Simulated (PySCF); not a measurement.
Isomers of C10H14.

All values: PBE0/pcSseg-1 (PySCF) at GFN2-xTB geometries, gas phase, one conformer each.

(1) Rank by HOMO–LUMO gap, lowest first.
A. `C1C=CC(C=1)=CC(C)(C)C`
B. `[CH3:1][C:2]#[C:3][C@@H:4]1[CH2:5][C:6]12[CH2:7][CH2:8][CH2:9][CH2:10]2` with C3–C4–C5–C6 -109°, C4–C5–C6–C7 -110°, C5–C6–C7–C8 -160°, C6–C7–C8–C9 35°
C. tert-butylbenzene, `CC(C)(C)C1=CC=CC=C1`
D. `[CH:1]#[C:2][C@@H:3]([CH:4]=[C:5]=[CH2:6])[C@@H:7]([CH3:8])[CH2:9][CH3:10]` with C2–C3–C4–C5 -140°, C2–C3–C7–C8 -63°, C3–C7–C9–C10 62°
E. `[CH:1]#[C:2][CH2:3][C@@H:4]([C:5]#[CH:6])[C:7]([CH3:8])([CH3:9])[CH3:10]` with C2–C3–C4–C5 64°
F. `[CH3:1][CH2:2][C:3]1=[CH:4][C@@H:5]2[CH:6]=[CH:7][C@:8]12[CH2:9][CH3:10]` with C1–C2–C3–C4 -6°, C7–C8–C9–C10 163°

(2) Rank by the lowest IAO charge on any atom, lowest value first.
A. `[CH2:1]=[CH:2][C@:3]1([CH:4]2[CH2:5][CH2:6][CH2:7]2)[CH2:8][C:9]1=[CH2:10]` with C1–C2–C3–C4 -167°, C2–C3–C4–C5 65°, C3–C4–C5–C6 133°, C4–C5–C6–C7 -12°, C5–C6–C7–C4 12°, C2–C3–C8–C9 -108°
B. `[CH3:1][CH2:2][c:3]1[cH:4][cH:5][cH:6][cH:7][c:8]1[CH2:9][CH3:10]` with C1–C2–C3–C4 88°, C7–C8–C9–C10 88°
C. `[CH2:1]=[C:2]1[CH2:3][C@:4]1([C:5]#[C:6][CH3:7])[CH2:8][CH2:9][CH3:10]` with C3–C4–C8–C9 -147°, C4–C8–C9–C10 180°
D. `[CH2:1]1[CH2:2][CH:3]1[C@@H:4]1[CH2:5][C@H:6]1[C@H:7]1[C@@H:8]2[CH2:9][C@H:10]12` with C2–C3–C4–C5 -115°, C5–C6–C7–C8 -47°

(3) Rank by dipole moment, lowest first.
A. `[CH2:1]1[CH2:2][CH:3]1[C@@H:4]1[CH2:5][C@H:6]1[C@H:7]1[C@@H:8]2[CH2:9][C@H:10]12` with C2–C3–C4–C5 -115°, C5–C6–C7–C8 -47°
B. `[CH:1]#[C:2][CH2:3][C@@H:4]([C:5]#[CH:6])[C:7]([CH3:8])([CH3:9])[CH3:10]` with C2–C3–C4–C5 64°
C. tert-butylbenzene (`CC(C)(C)C1=CC=CC=C1`)
D. `C(C)(C)(C=C1C=CC=C1)C`

Answers

(1) A (4.44 eV), F (6.49 eV), C (6.90 eV), D (7.48 eV), B (7.93 eV), E (8.57 eV).

(2) C (-0.434 e), B (-0.410 e), A (-0.333 e), D (-0.303 e).

(3) C (0.42 D), A (0.61 D), B (1.07 D), D (1.39 D).

All values together:

```json
{"SMILES": "C=C[C@]1(C2CCC2)CC1=C", "μ (D)": "0.43", "HOMO (eV)": "-6.86", "LUMO (eV)": "0.14", "lowest IAO charge (e)": "-0.333 (C)", "highest IAO charge (e)": "+0.158 (H)", "lowest Hirshfeld charge (e)": "-0.111 (C)", "highest Hirshfeld charge (e)": "+0.051 (H)"}
{"SMILES": "CCC1=C[C@@H]2C=C[C@]12CC", "μ (D)": "0.52", "HOMO (eV)": "-6.59", "LUMO (eV)": "-0.10", "lowest IAO charge (e)": "-0.415 (C)", "highest IAO charge (e)": "+0.145 (H)", "lowest Hirshfeld charge (e)": "-0.120 (C)", "highest Hirshfeld charge (e)": "+0.046 (H)"}
{"SMILES": "CC(C)(C)c1ccccc1", "μ (D)": "0.42", "HOMO (eV)": "-6.99", "LUMO (eV)": "-0.09", "lowest IAO charge (e)": "-0.416 (C)", "highest IAO charge (e)": "+0.151 (H)", "lowest Hirshfeld charge (e)": "-0.119 (C)", "highest Hirshfeld charge (e)": "+0.048 (H)"}
{"SMILES": "CC(C)(C)C=C1C=CC=C1", "μ (D)": "1.39", "HOMO (eV)": "-6.22", "LUMO (eV)": "-1.78", "lowest IAO charge (e)": "-0.415 (C)", "highest IAO charge (e)": "+0.153 (H)", "lowest Hirshfeld charge (e)": "-0.117 (C)", "highest Hirshfeld charge (e)": "+0.050 (H)"}
{"SMILES": "C=C[C@@H]1C[C@@H]2C=C[C@H]1CC2", "μ (D)": "0.52", "HOMO (eV)": "-6.99", "LUMO (eV)": "0.46", "lowest IAO charge (e)": "-0.332 (C)", "highest IAO charge (e)": "+0.148 (H)", "lowest Hirshfeld charge (e)": "-0.113 (C)", "highest Hirshfeld charge (e)": "+0.045 (H)"}
{"SMILES": "CC#C[C@@H]1CC12CCCC2", "μ (D)": "0.44", "HOMO (eV)": "-6.64", "LUMO (eV)": "1.30", "lowest IAO charge (e)": "-0.433 (C)", "highest IAO charge (e)": "+0.169 (H)", "lowest Hirshfeld charge (e)": "-0.100 (C)", "highest Hirshfeld charge (e)": "+0.058 (H)"}
{"SMILES": "CCc1ccccc1CC", "μ (D)": "0.61", "HOMO (eV)": "-6.81", "LUMO (eV)": "-0.01", "lowest IAO charge (e)": "-0.410 (C)", "highest IAO charge (e)": "+0.150 (H)", "lowest Hirshfeld charge (e)": "-0.117 (C)", "highest Hirshfeld charge (e)": "+0.047 (H)"}
{"SMILES": "C=C[C@@H]1[C@@H]2C[C@H]1[C@@H](C=C)C2", "μ (D)": "0.41", "HOMO (eV)": "-7.26", "LUMO (eV)": "0.38", "lowest IAO charge (e)": "-0.327 (C)", "highest IAO charge (e)": "+0.150 (H)", "lowest Hirshfeld charge (e)": "-0.111 (C)", "highest Hirshfeld charge (e)": "+0.044 (H)"}
{"SMILES": "C#C[C@@H](C=C=C)[C@@H](C)CC", "μ (D)": "0.63", "HOMO (eV)": "-7.33", "LUMO (eV)": "0.14", "lowest IAO charge (e)": "-0.422 (C)", "highest IAO charge (e)": "+0.200 (H)", "lowest Hirshfeld charge (e)": "-0.123 (C)", "highest Hirshfeld charge (e)": "+0.090 (H)"}
{"SMILES": "C1CC1[C@@H]1C[C@H]1[C@H]1[C@@H]2C[C@@H]21", "μ (D)": "0.61", "HOMO (eV)": "-7.01", "LUMO (eV)": "1.45", "lowest IAO charge (e)": "-0.303 (C)", "highest IAO charge (e)": "+0.160 (H)", "lowest Hirshfeld charge (e)": "-0.095 (C)", "highest Hirshfeld charge (e)": "+0.056 (H)"}
{"SMILES": "C=C1C[C@]1(C#CC)CCC", "μ (D)": "0.36", "HOMO (eV)": "-6.78", "LUMO (eV)": "0.15", "lowest IAO charge (e)": "-0.434 (C)", "highest IAO charge (e)": "+0.170 (H)", "lowest Hirshfeld charge (e)": "-0.117 (C)", "highest Hirshfeld charge (e)": "+0.058 (H)"}
{"SMILES": "C#CC[C@@H](C#C)C(C)(C)C", "μ (D)": "1.07", "HOMO (eV)": "-7.55", "LUMO (eV)": "1.02", "lowest IAO charge (e)": "-0.421 (C)", "highest IAO charge (e)": "+0.199 (H)", "lowest Hirshfeld charge (e)": "-0.127 (C)", "highest Hirshfeld charge (e)": "+0.090 (H)"}
```

Conformers: `[CH2:1]=[CH:2][C@:3]1([CH:4]2[CH2:5][CH2:6][CH2:7]2)[CH2:8][C:9]1=[CH2:10]` with C1–C2–C3–C4 -167°, C2–C3–C4–C5 65°, C3–C4–C5–C6 133°, C4–C5–C6–C7 -12°, C5–C6–C7–C4 12°, C2–C3–C8–C9 -108°; `[CH3:1][CH2:2][C:3]1=[CH:4][C@@H:5]2[CH:6]=[CH:7][C@:8]12[CH2:9][CH3:10]` with C1–C2–C3–C4 -6°, C7–C8–C9–C10 163°; `[CH2:1]=[CH:2][C@@H:3]1[CH2:4][C@@H:5]2[CH:6]=[CH:7][C@H:8]1[CH2:9][CH2:10]2` with C1–C2–C3–C4 -120°; `[CH3:1][C:2]#[C:3][C@@H:4]1[CH2:5][C:6]12[CH2:7][CH2:8][CH2:9][CH2:10]2` with C3–C4–C5–C6 -109°, C4–C5–C6–C7 -110°, C5–C6–C7–C8 -160°, C6–C7–C8–C9 35°; `[CH3:1][CH2:2][c:3]1[cH:4][cH:5][cH:6][cH:7][c:8]1[CH2:9][CH3:10]` with C1–C2–C3–C4 88°, C7–C8–C9–C10 88°; `[CH2:1]=[CH:2][C@@H:3]1[C@@H:4]2[CH2:5][C@H:6]1[C@@H:7]([CH:8]=[CH2:9])[CH2:10]2` with C1–C2–C3–C4 110°, C6–C7–C8–C9 -127°; `[CH:1]#[C:2][C@@H:3]([CH:4]=[C:5]=[CH2:6])[C@@H:7]([CH3:8])[CH2:9][CH3:10]` with C2–C3–C4–C5 -140°, C2–C3–C7–C8 -63°, C3–C7–C9–C10 62°; `[CH2:1]1[CH2:2][CH:3]1[C@@H:4]1[CH2:5][C@H:6]1[C@H:7]1[C@@H:8]2[CH2:9][C@H:10]12` with C2–C3–C4–C5 -115°, C5–C6–C7–C8 -47°; `[CH2:1]=[C:2]1[CH2:3][C@:4]1([C:5]#[C:6][CH3:7])[CH2:8][CH2:9][CH3:10]` with C3–C4–C8–C9 -147°, C4–C8–C9–C10 180°; `[CH:1]#[C:2][CH2:3][C@@H:4]([C:5]#[CH:6])[C:7]([CH3:8])([CH3:9])[CH3:10]` with C2–C3–C4–C5 64°.

Cost: 12 timed runs behind this (PBE0/pcSseg-1 NMR shielding; inputs of 24 atoms) took 45 s to 3 min of wall time each (median 65 s), on one thread of various Arm Neoverse and Intel Xeon processors (where recorded). Some hosts were shared with other jobs.
